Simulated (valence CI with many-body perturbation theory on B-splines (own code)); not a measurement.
E1 transitions of No LXXII

Method: relativistic CI+MBPT: three valence electrons over a frozen Dirac-Fock core [Ar] 3d10, a basis of 11 s, 11 p, 9 d, 7 f, 5 g, 2 h, 1 i functions for each j, with the one-electron correlation potential Σ1, the two-electron term Σ2, the three-electron term Σ3, Breit, model QED; selected CI, second order for the rest (own B-spline code, finite nucleus).

No measured spectrum was set against this ion. As an estimate, large intervals hold to a few tenths of a per cent, small ones and those within an open d or f shell to about a per cent.

Lines 201 to 250 of 280 in falling wavelength, among levels below 15177 × 10³ cm⁻¹, chosen from the strongest by gf and those to the six lowest levels. Wavelengths and rates use the calculated energies. Electric multipoles are in the length gauge, E1 and E2 with the static RPA response of the core. Weak lines are less certain than strong ones. Lines between different terms over intervals too small for the method are left out, as are lines whose strength nearly cancels. The highest levels of a list are the least certain.

Levels are named by their leading jj configuration (3d3/2^4 stands for four electrons in 3d with j = 3/2), which in mixed levels can hold well under half, so a name can repeat and another be missing. Letters in brackets count levels of one name in rising energy.

```csv
λ vac (nm),Upper,Lower,A (s⁻¹),log gf,Branch %
1.508,(4s 4p3/2 4d3/2) J=3/2 [b],(4s 4p1/2 4p3/2) J=3/2 [b],7.93e+12,0.03,33.9
1.507,(4p1/2 4p3/2 4d3/2) J=3/2 [b],(4p1/2^2 4p3/2) J=3/2,1.68e+13,0.36,76.2
1.504,(4p1/2 4p3/2 4d3/2) J=5/2 [b],(4p1/2^2 4p3/2) J=3/2,1.04e+13,0.33,50.4
1.503,(4s 4p1/2 4d3/2) J=1/2,(4s 4p1/2^2) J=1/2,1.52e+13,0.01,99.2
1.503,(4s 4d3/2^2) J=3/2,(4s 4p1/2 4d3/2) J=5/2,9.39e+11,-0.90,3.9
1.502,(4p1/2 4p3/2 4d3/2) J=1/2 [b],(4p1/2^2 4p3/2) J=3/2,1.31e+13,-0.05,67.6
1.502,(4s 4d3/2^2) J=1/2,(4s 4p1/2 4d3/2) J=1/2,1.00e+13,-0.17,38.3
1.498,(4s 4p3/2 4d3/2) J=3/2 [a],(4s 4p1/2 4p3/2) J=3/2 [a],9.91e+12,0.13,79.6
1.498,(4s^2 4d3/2) J=3/2,(4s^2 4p1/2) J=1/2,1.65e+13,0.35,99.8
1.498,(4s 4p3/2 4d3/2) J=1/2 [a],(4s 4p1/2 4p3/2) J=3/2 [a],1.05e+13,-0.15,94.8
1.497,(4s 4p3/2 4d3/2) J=1/2 [b],(4s 4p1/2 4p3/2) J=1/2,1.25e+13,-0.08,46.2
1.496,(4s 4p3/2 4d3/2) J=5/2 [a],(4s 4p1/2 4p3/2) J=3/2 [a],5.22e+12,0.02,36.1
1.496,(4s 4p3/2 4d3/2) J=5/2 [b],(4s 4p1/2 4p3/2) J=3/2 [b],8.98e+12,0.26,33.7
1.495,(4s 4p1/2 4d3/2) J=3/2 [b],(4s 4p1/2^2) J=1/2,1.85e+13,0.40,99.5
1.492,(4s 4p3/2 4d3/2) J=1/2 [b],(4s 4p1/2 4p3/2) J=3/2 [b],8.70e+11,-1.24,3.2
1.488,(4p1/2^2 4f5/2) J=5/2,(4s 4p1/2 4p3/2) J=5/2,7.89e+10,-1.80,5.5
1.484,(4s 4d3/2^2) J=5/2,(4s 4p1/2 4d3/2) J=5/2,1.16e+13,0.36,42.3
1.478,(4s 4d3/2^2) J=3/2,(4s 4p1/2 4d3/2) J=3/2 [a],1.17e+13,0.19,48.2
1.476,(4s 4p3/2 4d3/2) J=3/2 [b],(4s 4p1/2 4p3/2) J=5/2,3.90e+10,-2.29,0.2
1.464,(4s 4p3/2 4d3/2) J=5/2 [b],(4s 4p1/2 4p3/2) J=5/2,4.78e+11,-1.04,1.8
1.464,(4p1/2^2 4f5/2) J=5/2,(4s 4p1/2 4p3/2) J=3/2 [a],1.27e+10,-2.61,0.9
1.460,(4s 4d3/2^2) J=5/2,(4s 4p1/2 4d3/2) J=3/2 [a],4.91e+11,-1.03,1.8
1.452,(4s 4p3/2 4d3/2) J=3/2 [b],(4s 4p1/2 4p3/2) J=3/2 [a],1.38e+11,-1.76,0.6
1.448,(4s 4p1/2 4f7/2) J=5/2,(4s^2 4p3/2) J=3/2,3.19e+08,-4.22,0.0
1.440,(4s 4p3/2 4d3/2) J=5/2 [b],(4s 4p1/2 4p3/2) J=3/2 [a],3.61e+09,-3.17,0.0
1.437,(4s 4p3/2 4d3/2) J=1/2 [b],(4s 4p1/2 4p3/2) J=3/2 [a],5.30e+08,-4.48,0.0
1.424,(4p1/2^2 4f7/2) J=7/2,(4s 4p1/2 4p3/2) J=5/2,2.58e+09,-3.20,0.4
1.370,(4s 4p3/2 4d5/2) J=5/2 [a],(4s 4p1/2 4p3/2) J=3/2 [b],5.10e+10,-2.06,1.6
1.355,(4s 4p3/2 4d5/2) J=3/2 [a],(4s 4p1/2 4p3/2) J=3/2 [b],1.33e+11,-1.84,4.7
1.344,(4s 4p3/2 4d5/2) J=5/2 [a],(4s 4p1/2 4p3/2) J=5/2,1.12e+11,-1.74,3.6
1.332,(4s 4p3/2 4d5/2) J=7/2 [a],(4s 4p1/2 4p3/2) J=5/2,2.91e+11,-1.21,11.0
1.330,(4s 4p3/2 4d5/2) J=1/2,(4s 4p1/2 4p3/2) J=3/2 [b],2.09e+11,-1.96,9.5
1.329,(4s 4p3/2 4d5/2) J=3/2 [a],(4s 4p1/2 4p3/2) J=5/2,2.64e+09,-3.55,0.1
1.326,(4s 4p1/2 4d5/2) J=3/2,(4s 4p1/2^2) J=1/2,5.26e+11,-1.26,25.4
1.323,(4s 4p3/2 4d5/2) J=5/2 [a],(4s 4p1/2 4p3/2) J=3/2 [a],6.97e+08,-3.96,0.0
1.321,(4s 4p3/2 4d5/2) J=3/2 [b],(4s 4p1/2 4p3/2) J=3/2 [b],2.31e+08,-4.62,0.0
1.315,(4s 4p3/2 4d5/2) J=7/2 [b],(4s 4p1/2 4p3/2) J=5/2,3.97e+10,-2.08,0.3
1.315,(4s 4p3/2 4d5/2) J=5/2 [b],(4s 4p1/2 4p3/2) J=3/2 [b],8.66e+10,-1.87,0.7
1.309,(4s 4p3/2 4d5/2) J=3/2 [a],(4s 4p1/2 4p3/2) J=3/2 [a],6.88e+10,-2.15,2.4
1.297,(4s 4p3/2 4d5/2) J=3/2 [b],(4s 4p1/2 4p3/2) J=5/2,6.16e+10,-2.21,0.5
1.290,(4s 4p3/2 4d5/2) J=5/2 [b],(4s 4p1/2 4p3/2) J=5/2,6.06e+10,-2.04,0.5
1.286,(4s 4p3/2 4d5/2) J=1/2,(4s 4p1/2 4p3/2) J=3/2 [a],4.39e+09,-3.66,0.2
1.278,(4s 4p3/2 4d5/2) J=3/2 [b],(4s 4p1/2 4p3/2) J=3/2 [a],1.02e+10,-3.00,0.1
1.271,(4s 4p3/2 4d5/2) J=5/2 [b],(4s 4p1/2 4p3/2) J=3/2 [a],4.65e+10,-2.17,0.4
1.069,(4p1/2 4p3/2 4d3/2) J=5/2 [a],(4s^2 4p3/2) J=3/2,2.29e+08,-4.63,0.0
1.066,(4p1/2 4p3/2 4d3/2) J=3/2 [a],(4s^2 4p3/2) J=3/2,2.27e+08,-4.81,0.0
1.065,(4p1/2 4p3/2 4d3/2) J=1/2 [a],(4s^2 4p3/2) J=3/2,1.91e+07,-6.19,0.0
1.054,(4p1/2^2 4d3/2) J=3/2,(4s^2 4p1/2) J=1/2,4.44e+09,-3.53,1.3
1.042,(4p1/2 4p3/2 4d3/2) J=3/2 [b],(4s^2 4p3/2) J=3/2,5.29e+09,-3.46,0.0
1.041,(4p1/2 4p3/2 4d3/2) J=5/2 [b],(4s^2 4p3/2) J=3/2,7.70e+09,-3.13,0.0
```

(1) How does gf follow from A for the line at 1.492 nm?

Answers

(1) gf = 1.4992 × (2J+1)_upper × A / σ², with σ = 6701809 cm⁻¹ and 2J+1 = 2: gf = 0.0581.

Timing: the run behind this took 2 min on one thread of Arm Neoverse V1. The host was shared with other jobs.
